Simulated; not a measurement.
Reactions of BH6NO2Si, SMILES `N[SiH2]B(O)O`.

Gas-phase electronic energies from the program, PBE0-D4/def2-TZVP geometries. CCSD(T)/CBS is the MP2 limit (def2-TZVPP, def2-QZVPP) plus CCSD(T) − MP2 in def2-TZVPP, frozen cores. This one scheme is used for every species, atoms too. For atomizations the MP2-based limit and the directly extrapolated one differ by several kJ/mol either way, and by 10 to 25 for some Ge, Se and Sn compounds, so smaller differences from it don't rank the levels. DFT in def2-TZVPP. No spin–orbit coupling; open shells (•) take unrestricted orbitals. Spin–orbit coupling would lower the free atoms: a little for B, O, Si. Elements past krypton have def2 core potentials. For In outer-core shells are correlated without core-valence functions, so the limit isn't a true one: a few kJ/mol of doubt a bond, and 10 to 20 or more in all where bonds break to atoms. Each species was taken in one conformer, which may not be the lowest.

| reaction | B2PLYP (kJ/mol) | ωB97X-V (kJ/mol) | PBE-D4 (kJ/mol) | MP2/CBS(def2) (kJ/mol) |
| --- | --- | --- | --- | --- |
| `N[SiH2]B(O)O` + `CBO` → `CB(O)B(O)O` + `N[SiH3]` | 12 | 13 | 20 | 12 |
| `N[SiH2]B(O)O` + H–F → `OB(O)[SiH2]F` + NH₃ | -89 | -85 | -75 | -79 |
| `N[SiH2]B(O)O` + NH₃ → `N[SiH2]B(N)O` + H₂O | 19 | 19 | 18 | 13 |
| `N[SiH2]B(O)O` → B• + 6 H• + N• + 2 O• + Si• | 4077 | 4132 | 4188 | 4203 |
| `N[SiH2]B(O)O` + H₂ → `N[SiH3]` + `OBO` | -55 | -47 | -31 | -48 |
| `N[SiH2]B(O)O` + `[SiH3]S` → `OB(O)S[SiH3]` + `N[SiH3]` | -76 | -73 | -68 | -85 |
| `N[SiH2]B(O)O` + CH₄ → `C[SiH2]B(O)O` + NH₃ | 59 | 56 | 52 | 56 |
| `N[SiH2]B(O)O` + `CCC(C)F` → `CCB(O)O` + `CC(F)[SiH2]N` | -29 | -26 | -20 | -31 |
| `N[SiH2]B(O)O` + `F[SiH3]` → `OB(O)[SiH2]F` + `N[SiH3]` | 2 | 3 | 6 | 5 |
| `N[SiH2]B(O)O` + `C=C[O][InH][F]` → `C=COB(O)O` + `N[SiH2][InH][F]` | -144 | -141 | -135 | -142 |

**Question.** Give the CCSD(T)/CBS values in the same order. (Best estimate.)

**Answer.** The calculation gave: 12, -81, 15, 4121, -47, -76, 54, -28, 4, -140 kJ/mol.

Largest T1 diagnostic: 0.017, for `C=C[O][InH][F]`.

Wall-clock times of runs on species here (2 to 14 atoms): PBE-D4/def2-TZVPP single point (22 runs), 0.1 to 4.8 s each; wB97X-V/def2-TZVPP single point (22 runs), 0.15 to 13 s each; MP2/def2-QZVPP single point (14 runs), 5.5 to 38 s each; CCSD(T)/def2-TZVPP single point (22 runs), 0.1 s to 5.3 min each. They ran on 2 to 4 threads of various AMD EPYC, Arm Neoverse and Intel Xeon processors (where recorded). Some hosts were shared, and the program was a development build.
